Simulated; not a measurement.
Species: Bh I. Configuration: [Rn] 5f14 6d5 7s2 (the NIST ground configuration). Method: scalar-relativistic Kohn-Sham, r2SCAN, spin-unpolarised, spherical densities, finite nucleus; meta-GGA in the generalised Kohn-Sham scheme; Fermi nuclear charge, rms radius 5.97 fm (estimated from 0.836 A^(1/3) + 0.57 fm); computed with a radial shooting solver on a logarithmic mesh with Libxc functionals.

Normalised radial functions P(r) = r R(r), r in bohr:

| r | 6p |
|---|---|
| 0.001785 | 0.0110 |
| 0.002932 | 0.0231 |
| 0.004853 | 0.0475 |
| 0.007969 | 0.0909 |
| 0.01319 | 0.1555 |
| 0.02166 | 0.2063 |
| 0.03586 | 0.1405 |
| 0.05888 | -0.1205 |
| 0.09747 | -0.2666 |
| 0.1601 | 0.1868 |
| 0.2649 | 0.2453 |
| 0.4351 | -0.5373 |
| 0.7202 | 0.1935 |
| 1.192 | 1.0374 |
| 1.958 | 0.5143 |
| 3.241 | 0.0703 |
| 5.322 | 0.0021 |
| 8.809 | 0.0000 |
| 14.47 | 0.0000 |

6p: eigenvalue -44.914 eV, 4 radial nodes at r = 0.0484, 0.137, 0.308, 0.671 bohr, <r> = 1.33 bohr, 90 % of the charge inside 1.92 bohr.

Cost: the calculation behind this took 0.24 s of wall time on one thread (processor not recorded).
